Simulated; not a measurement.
Reactions of BClH5NOSi (`N[SiH2]B(O)Cl`).

Computed with an electronic-structure code on PBE0-D4/def2-TZVP structures; ΔE is electronic, products minus reactants. CCSD(T)/CBS is the MP2 limit (def2-TZVPP, def2-QZVPP) plus CCSD(T) − MP2 in def2-TZVPP, frozen cores. This one scheme is used for every species, atoms too. Open shells (•) are unrestricted, without spin–orbit coupling. Spin–orbit coupling would lower the free atoms: a little for B, Cl, O, Si. For Ge outer-core shells are correlated without core-valence functions, so the limit isn't a true one: a few kJ/mol of doubt a bond, and 10 to 20 or more in all where bonds break to atoms. Scalar relativity is left out up to krypton. Each species was taken in one conformer, which may not be the lowest.

(1) Order these by ΔE at CCSD(T)/CBS, lowest first. (An estimate is asked.)
A. `N[SiH2]B(O)Cl` + H₂S → `OB(S)Cl` + `N[SiH3]`
B. `N[SiH2]B(O)Cl` + ethylene → `C=C[SiH2]B(O)Cl` + NH₃
C. `N[SiH2]B(O)Cl` → B• + Cl• + 5 H• + N• + O• + Si•
D. `N[SiH2]B(O)Cl` → `NB(O)Cl` + `[SiH2]`
E. `N[SiH2]B(O)Cl` + `[NH2][GeH2][NH2]` → `N[SiH2][NH][GeH2][NH2]` + `OBCl`
F. `N[SiH2]B(O)Cl` → `O[B]Cl`• + `N[SiH2]`•

Largest T1 diagnostic: 0.015, for `N[SiH2]`•.

## Answers

(1) E (-103.8 kJ/mol), A (-81.7 kJ/mol), B (+43.0 kJ/mol), D (+150.0 kJ/mol), F (+369.0 kJ/mol), C (+3559.1 kJ/mol).

Wall-clock times of runs on species here: PBE0-D4/def2-TZVP vibrational analysis (11 runs), 0.9 to 72 s each. They ran on 2 to 4 threads of AMD EPYC 7R13 or Arm Neoverse V2 (where recorded). Some shared hosts; development build.
